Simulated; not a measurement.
Numerical settings for neutral radium, [Rn] 7s2. Calculated with a radial shooting solver on a logarithmic mesh with Libxc functionals: non-relativistic Kohn-Sham, LDA (Slater exchange, Perdew-Wang correlation), spin-polarised, spherical densities, point nucleus; relativity is left out, which matters for an element this heavy. The defaults (mesh step 0.008 in ln r, mesh end at 40 bohr or more with all orbitals vanishing there, Anderson mixing 0.5 over 9 steps, residual threshold near 1e-9 with the energy settled to 1e-9 hartree or 1e-11 of itself, here a cap of 65 iterations) give E = -23088.652 hartree and 7s at -3.096 eV in 13 iterations. Run on one thread of a shared host, so times are rough (Arm Neoverse V2): 0.21 s of CPU time, 0.21 s wall, 13 iterations on 2728 mesh points. Changes against that run (0 stands for a change within the tolerance of the run):

setting	iterations	converged	E (mhartree)	e(7s) (meV)	CPU (s)
mesh step in ln r 0.003	13	yes	0	0	0.53
mesh step in ln r 0.05	13	yes	+0.452	0	0.04
mesh step in ln r 0.2	4	no	diverged	-	0.01
mesh end (bohr) 5	13	level above zero	+644	+1.12e+04	0.18
mesh end (bohr) 8	13	yes	+47.7	+1.31e+03	0.2
residual threshold 0.001	7	yes	0	+1.84	0.15
residual threshold 1e-16	65	no	0	0	0.52
mixing 2.5	14	yes	0	0	0.23
linear mixing, mixing 0.2	65	no	0	0	0.8
linear mixing, mixing 0.8	33	yes	0	0	0.43
mixing history 3	15	yes	0	0	0.23
iteration cap 8	8	no	0	+0.00333	0.14

Settled on a wrong energy, with an occupied level pushed above zero by the early mesh end: mesh end (bohr) 5 (+0.644 hartree). Apart from these: settings that end as converged yet miss the energy by more than 1 mhartree: mesh end (bohr) 8 (+0.0477 hartree). A mesh that ends early acts as a hard wall.
